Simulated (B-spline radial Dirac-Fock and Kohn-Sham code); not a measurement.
Calculated with a radial B-spline solver, using Dirac-Fock (average of configuration) total-energy differences with a finite nucleus, the Breit interaction including its frequency dependence, and self-energy and vacuum-polarisation corrections. The model has no electron correlation.

**Question.** Identify the element and charge state from the binding energies below (tabulated ground configuration; the least bound level is included).

```csv
level,binding energy (eV)
K,151360.6
L1,37978.7
"L2,3",33634.9
```

**Answer.** Es⁹³⁺: Z = 99 with 6 electrons, [He] 2s2 2p2. The hydrogen-like estimate √(E/Ry) = 105.5 for the K level lies 6.5 above Z (screening lowers it, relativity raises it); the outermost level, at 33634.9 eV, points to the charge.

**Question.** Identify the element and charge state from the binding energies below (tabulated ground configuration; the least bound level is included).

| level | binding energy (eV) |
| --- | --- |
| 1s | 66008.1 |
| 2p1/2 | 11409.1 |
| 2p3/2 | 10231.5 |
| 3p3/2 | 2785.8 |
| 4d3/2 | 833.6 |
| 4d5/2 | 820.8 |
| 4f | 624.0 |

**Answer.** Hf²²⁺: Z = 72 with 50 electrons, [Kr] 4d10 4f4. The hydrogen-like estimate √(E/Ry) = 69.7 for the K level lies 2.3 below Z (screening lowers it, relativity raises it); the outermost level, at 624.0 eV, points to the charge.

**Question.** An atom or ion in its tabulated ground configuration has these computed binding energies (the last is its least bound level). Which is it?

```
level  binding energy (eV)
   1s             135501.7
   2s              29170.8
2p1/2              28287.6
   3s              10267.3
3p1/2               9878.2
3d3/2               8083.2
   4p               4503.1
```

**Answer.** Bk⁶³⁺: Z = 97 with 34 electrons, [Ar] 3d10 4s2 4p4. The hydrogen-like estimate √(E/Ry) = 99.8 for the K level lies 2.8 above Z (screening lowers it, relativity raises it); the outermost level, at 4503.1 eV, points to the charge.

**Question.** Identify the element and charge state from the binding energies below (tabulated ground configuration; the least bound level is included).

| level | binding energy (eV) |
| --- | --- |
| K | 85481.0 |
| L1 | 17213.1 |
| L2 | 16577.9 |
| M2 | 5549.7 |
| M4 | 4657.2 |
| N1 | 2743.3 |
| N2,3 | 2525.0 |

**Answer.** Hg⁴⁶⁺: Z = 80 with 34 electrons, [Ar] 3d10 4s2 4p4. The hydrogen-like estimate √(E/Ry) = 79.3 for the K level lies 0.7 below Z (screening lowers it, relativity raises it); the outermost level, at 2525.0 eV, points to the charge.

**Question.** An atom or ion in its tabulated ground configuration has these computed binding energies (the last is its least bound level). Which is it?

```tsv
level	binding energy (eV)
L2	24381.2
M1	8018.6
M2	7639.5
M4	6053.9
N1	3438.3
N4	2685.6
N6,7	2308.5
```

**Answer.** Pu⁴⁶⁺: Z = 94 with 48 electrons, [Kr] 4d10 4f2.
